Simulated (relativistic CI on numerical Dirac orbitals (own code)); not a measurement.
## Radial parameters of Mc XVI

Computed by Dirac-Coulomb-Breit CI, KLI orbitals optimised for each configuration, QED by a radiative potential, unscaled Slater integrals (own radial code, finite nucleus).

Slater integrals F^k, G^k are unscaled and averaged over j, outside the closed core [Xe] 4f14 5d10; ζ comes from projecting the Hamiltonian with its Breit term on Σ l·s of the shell.

- 5f14.6s2.6p5.6d: ζ(6p) = 367580, F^2(6p,6d) = 93384, G^1(6p,6d) = 104080, G^3(6p,6d) = 67697, ζ(6d) = 25265 cm⁻¹; <r>(6p) = 0.9866, <r^2>(6p) = 1.086, <r>(6d) = 1.185, <r^2>(6d) = 1.56 (bohr units).
- 5f14.6s2.6p5.6f: ζ(6p) = 370640, F^2(6p,6f) = 68127, G^2(6p,6f) = 42349, G^4(6p,6f) = 30389, ζ(6f) = 3179.8 cm⁻¹; <r>(6p) = 0.9849, <r^2>(6p) = 1.083, <r>(6f) = 1.473, <r^2>(6f) = 2.423 (bohr units).
- 5f14.6s.6p6.6d: G^2(6s,6d) = 57691, ζ(6d) = 24943 cm⁻¹; <r>(6s) = 0.8392, <r^2>(6s) = 0.7817, <r>(6d) = 1.183, <r^2>(6d) = 1.555 (bohr units).

Averages of the first 10 configurations, taken without configuration mixing, which lowers the lowest level and can move excited configurations by several eV; other configurations of the list can lie among them:

| Configuration | Parity | States | Average energy above the lowest level (eV) |
| --- | --- | --- | --- |
| 5f14.6s2.6p6 | even | 1 | 0.0 |
| 5f14.6s2.6p5.6d | odd | 60 | 88.5 |
| 5f14.6s2.6p5.6f | even | 84 | 161.0 |
| 5f14.6s.6p6.6d | even | 20 | 184.5 |
| 5f13.6s2.6p6.5g | odd | 252 | 196.5 |
| 5f14.6s2.6p5.7s | odd | 12 | 119.5 |
| 5f13.6s2.6p6.6d | odd | 140 | 120.6 |
| 5f14.6s2.6p5.6g | odd | 108 | 221.4 |
| 5f13.6s2.6p6.7s | odd | 28 | 152.8 |
| 5f14.6s.6p6.6f | odd | 28 | 257.7 |

Run time: the run behind this needed 1 s of wall time on one thread of Intel Xeon 6975P-C (Granite Rapids). The host was shared with other jobs.
